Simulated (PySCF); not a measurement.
Molecule: SMILES [SiH3][S][GeH2][GeH2][SiH3], Ge$_{2}$H$_{10}$SSi$_{2}$.

Atoms are numbered as in `[SiH3:1][S:2][GeH2:3][GeH2:4][SiH3:5]` (H(Xn): hydrogen on atom n).

Geometry PBE0-D3(BJ)/def2-SVP throughout; GIAO in PySCF, gas phase, one conformer, non-relativistic; equivalent atoms averaged; basis pcSseg-1.

For orientation, B97-D gives these absolute shieldings σ: Si1 395.4, Si5 441.9, S2 772.8, Ge3 1382.5, Ge4 1588.0, H(Ge3) 26.33, H(Si1) 26.86, H(Si5) 27.68, H(Ge4) 27.57 ppm.

A run gave: Si1 387.6, Si5 436.3, S2 791.5, Ge3 1419.0, Ge4 1621.9, H(Ge3) 26.48, H(Si1) 26.90, H(Si5) 27.69, H(Ge4) 27.68 ppm (absolute shieldings σ).

Question: Which functional was used in that run?
A. LDA
B. B3LYP
C. PBE
D. mPW1PW91

Answer: B. Ge3 tells them apart best: B3LYP gives 1419.0, LDA gives 1359.8, mPW1PW91 gives 1455.4, PBE gives 1395.1 ppm.

Timing: 5 timed runs behind this (inputs of 15 atoms) took 34 to 46 s of wall time each (median 38 s), on one thread (processor not recorded). Of these: B3LYP/pcSseg-1 NMR shielding, 34 s; PBE/pcSseg-1 NMR shielding, 46 s. Each time covers all that its run computed.
